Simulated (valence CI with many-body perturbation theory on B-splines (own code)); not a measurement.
**Energy levels of Cm⁶⁴⁺**

Method: valence CI with perturbative core correlation (CI+MBPT): four valence electrons over a frozen Dirac-Fock core [Ar] 3d10, a basis of 11 s, 11 p, 10 d, 8 f, 5 g, 2 h functions for each j, with the one-electron correlation potential Σ1, the two-electron term Σ2, the three-electron term Σ3, Breit, model QED; selected CI, second order for the rest, scaled by the run's own slope (own B-spline code, finite nucleus).

The last digits are not significant, and no measured levels were compared; by estimate large intervals hold to a few tenths of a per cent, small ones and those within an open d or f shell to about a per cent. Among the levels kept, up to 560 cm⁻¹ of a level comes from second order outside the variational space, and about a tenth of that is noise between levels of different J, which matters for small intervals.

Levels 136 to 178 of 178, with energies above the lowest level, (4s^2 4p1/2^2) J=0. "Leading %" is the weight of the configuration and term that name the level; weights of strongly mixed levels are sums over their largest components and can fall short. In the jj column 3d3/2^4 stands for four electrons in 3d with j = 3/2. Lifetimes count E1, E2, E3, M1 and M2 decay at the calculated energies, and are blank where another channel may lead or the interval is too uncertain; long ones can be off by a factor of two.

```csv
No.,Configuration,Term,J,E (eV),Leading %,Lifetime,g,Leading jj
136,4s.4p2.4f,3G°,4,1534.4,22,295 fs,1.072,4s 4p1/2 4p3/2 4f5/2 (45 %)
137,4s.4p2.4f,3F°,2,1535.2,57,194 fs,0.841,4s 4p1/2 4p3/2 4f5/2 (76 %)
138,4s.4p2.4f,3H°,6,1536.8,62,2.09 ps,1.219,4s 4p1/2 4p3/2 4f7/2 (99 %)
139,4s.4p2.4f,3F°,2,1540.7,34,301 fs,0.983,4s 4p1/2 4p3/2 4f7/2 (54 %)
140,4s.4p2.4f,3G°,5,1540.9,54,1.54 ps,1.176,4s 4p1/2 4p3/2 4f7/2 (76 %)
141,4s.4p2.4f,3D°,1,1541.5,57,190 fs,0.793,4s 4p1/2 4p3/2 4f5/2 (85 %)
142,4s.4p2.4f,3F°,4,1541.6,47,573 fs,1.142,4s 4p1/2 4p3/2 4f7/2 (65 %)
143,4s.4p2.4f,1F°,3,1544.2,45,783 fs,1.063,4s 4p1/2 4p3/2 4f7/2 (84 %)
144,4s.4p2.4f,3D°,3,1547.8,30,148 fs,1.067,4s 4p1/2 4p3/2 4f5/2 (52 %)
145,4s.4p2.4f,1D°,2,1550.7,45,815 fs,0.965,4s 4p1/2 4p3/2 4f7/2 (88 %)
146,4s.4p2.4f,1P°,1,1554.2,44,1.16 ps,0.893,4s 4p1/2 4p3/2 4f7/2 (87 %)
147,4s.4p2.4f,1G°,4,1556.3,36,259 fs,1.069,4s 4p1/2 4p3/2 4f7/2 (83 %)
148,4s.4p2.4f,3G°,5,1556.9,36,250 fs,1.087,4s 4p1/2 4p3/2 4f7/2 (93 %)
149,4s.4p2.4f,3D°,3,1557.5,24,196 fs,1.101,4s 4p1/2 4p3/2 4f7/2 (66 %)
150,4s.4p2.4f,3F°,4,1558.4,33,166 fs,1.162,4s 4p1/2 4p3/2 4f7/2 (94 %)
151,4s.4p2.4f,3P°,2,1560.3,36,241 fs,1.248,4s 4p1/2 4p3/2 4f7/2 (87 %)
152,4s.4p2.4f,3F°,3,1564.0,36,170 fs,1.116,4s 4p1/2 4p3/2 4f7/2 (90 %)
153,4s.4p2.4d,3D,2,1569.5,24,109 fs,1.387,4s 4p3/2^2 4d3/2 (95 %)
154,4s.4p2.4d,5P,1,1570.4,40,114 fs,1.794,4s 4p3/2^2 4d3/2 (98 %)
155,4s.4p2.4d,5D,3,1573.4,25,122 fs,1.293,4s 4p3/2^2 4d3/2 (96 %)
156,4p2.4d2,3F,2,1577.8,40,2.79 ps,0.766,4p1/2^2 4d3/2^2 (98 %)
157,4s.4p.4d2,3F°,4,1577.9,27,364 fs,1.266,4s 4p1/2 4d5/2^2 (84 %)
158,4s.4p2.4d,3F,4,1579.2,43,118 fs,1.215,4s 4p3/2^2 4d3/2 (97 %)
159,4s.4p.4d2,3D°,2,1582.7,25,442 fs,1.314,4s 4p1/2 4d5/2^2 (89 %)
160,4s.4p.4d2,3G°,5,1586.2,34,480 fs,1.191,4s 4p1/2 4d5/2^2 (86 %)
161,4p2.4d2,3P,0,1591.7,58,2.11 ps,,4p1/2^2 4d3/2^2 (98 %)
162,4s.4p.4d2,3F°,3,1592.2,25,445 fs,1.203,4s 4p1/2 4d5/2^2 (90 %)
163,4s.4p2.4d,3D,1,1593.5,55,80.5 fs,0.708,4s 4p3/2^2 4d3/2 (96 %)
164,4s.4p.4d2,3P°,0,1595.6,76,500 fs,,4s 4p1/2 4d5/2^2 (98 %)
165,4s2.4d.4f,3H°,4,1598.5,42,179 fs,0.940,4s^2 4d3/2 4f5/2 (52 %)
166,4s.4p.4d2,3F°,2,1599.0,24,432 fs,1.058,4s 4p1/2 4d5/2^2 (92 %)
167,4s2.4d.4f,3H°,4,1599.9,36,176 fs,0.952,4s 4p1/2 4d5/2^2 (46 %)
168,4s.4p.4d2,3P°,1,1600.9,30,395 fs,1.173,4s 4p1/2 4d5/2^2 (92 %)
169,4s.4p2.4d,3P,0,1601.3,82,65.7 fs,,4s 4p3/2^2 4d3/2 (91 %)
170,4s.4p.4d2,3D°,3,1602.2,30,318 fs,1.133,4s 4p1/2 4d5/2^2 (84 %)
171,4s.4p2.4d,3D,2,1602.4,50,85.5 fs,1.122,4s 4p3/2^2 4d3/2 (96 %)
172,4s.4p2.4d,3F,3,1604.9,33,61.0 fs,1.000,4s 4p3/2^2 4d3/2 (97 %)
173,4s2.4d.4f,3F°,2,1604.9,56,98.9 fs,0.821,4s^2 4d3/2 4f5/2 (92 %)
174,4s.4p2.4d,3D,1,1606.9,58,60.3 fs,0.892,4s 4p3/2^2 4d3/2 (96 %)
175,4s.4p.4d2,3P°,1,1607.2,47,447 fs,1.287,4s 4p1/2 4d5/2^2 (96 %)
176,4s.4p2.4d,3F,2,1608.8,30,51.7 fs,1.020,4s 4p3/2^2 4d3/2 (94 %)
177,4s2.4d.4f,3G°,3,1612.9,69,103 fs,0.820,4s^2 4d3/2 4f5/2 (93 %)
178,4s2.4d.4f,3D°,1,1622.3,45,100 fs,0.862,4s^2 4d3/2 4f5/2 (94 %)
```

Where two levels of one J and parity lie close, their mixing, g and order are uncertain.

Timing: the run behind this took 86 s (wall time) on one thread of AMD EPYC 9R45 (Zen 5). The host was shared with other jobs, which can slow a run.
